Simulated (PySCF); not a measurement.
**Correlation energy of Os⁺ (osmium, charge +1)**

[Xe] 4f14 5d7, high-spin 4F determinant (an excited configuration). Computed with PySCF 2.14 in ANO-RCC-VTZP (8s7p5d3f2g1h, 104 functions), with the spin-free X2C one-electron Hamiltonian (Gaussian nucleus). Frozen: [Xe] 4f14; 7 electrons correlated.

```
  level  correlation energy (mhartree)
   CCSD                        -145.16
    (T)                          -5.91
CCSD(T)                        -151.07
```

Diagnostics: T1 = 0.0045, D1 = 0.0072, largest double amplitude 0.078.

Spin-orbit coupling, absent here, splits the open shell strongly.

Cost of the coupled-cluster step: about 20 core-seconds, for 7 correlated electrons.

Iterations:

```
CC2 = 0
CCSD nocc = (np.int64(5), np.int64(2)), nmo = (70, 70)
frozen orbitals [[0, 1, 2, 3, 4, 5, 6, 7, 8, 9, 10, 11, 12, 13, 14, 15, 16, 17, 18, 19, 20, 21, 22, 23, 24, 25, 26, 27, 28, 29, 30, 31, 32, 33], [0, 1, 2, 3, 4, 5, 6, 7, 8, 9, 10, 11, 12, 13, 14, 15, 16, 17, 18, 19, 20, 21, 22, 23, 24, 25, 26, 27, 28, 29, 30, 31, 32, 33]]
max_cycle = 100
direct = 0
conv_tol = 1e-08
conv_tol_normt = 1e-06
diis_space = 8
diis_start_cycle = 0
Init t2, MP2 energy = -0.137504105555698
Init E_corr(UCCSD) = -0.137504105556003
cycle = 1  E_corr(UCCSD) = -0.141323025237759  dE = -0.00381891968  norm(t1,t2) = 0.0322801
cycle = 2  E_corr(UCCSD) = -0.142525045352888  dE = -0.00120202012  norm(t1,t2) = 0.0205483
cycle = 3  E_corr(UCCSD) = -0.144382007472302  dE = -0.00185696212  norm(t1,t2) = 0.0159734
cycle = 4  E_corr(UCCSD) = -0.144886801213399  dE = -0.000504793741  norm(t1,t2) = 0.00773413
cycle = 5  E_corr(UCCSD) = -0.145053231433081  dE = -0.00016643022  norm(t1,t2) = 0.0033247
cycle = 6  E_corr(UCCSD) = -0.145155315488296  dE = -0.000102084055  norm(t1,t2) = 0.00170088
cycle = 7  E_corr(UCCSD) = -0.1451548159857  dE = 4.99502597e-07  norm(t1,t2) = 0.000450244
cycle = 8  E_corr(UCCSD) = -0.145163094034952  dE = -8.27804925e-06  norm(t1,t2) = 0.0001132
cycle = 9  E_corr(UCCSD) = -0.145161479740438  dE = 1.61429451e-06  norm(t1,t2) = 3.01769e-05
cycle = 10  E_corr(UCCSD) = -0.145161944274933  dE = -4.64534495e-07  norm(t1,t2) = 7.66996e-06
cycle = 11  E_corr(UCCSD) = -0.145161964955906  dE = -2.06809739e-08  norm(t1,t2) = 1.4203e-06
cycle = 12  E_corr(UCCSD) = -0.145161944554165  dE = 2.04017417e-08  norm(t1,t2) = 5.08434e-07
cycle = 13  E_corr(UCCSD) = -0.145161937228234  dE = 7.32593081e-09  norm(t1,t2) = 1.32078e-07
UCCSD converged
E(UCCSD) = -17249.25100879966  E_corr = -0.1451619372282339
UCCSD(T) correction = -0.00590788382092867
```
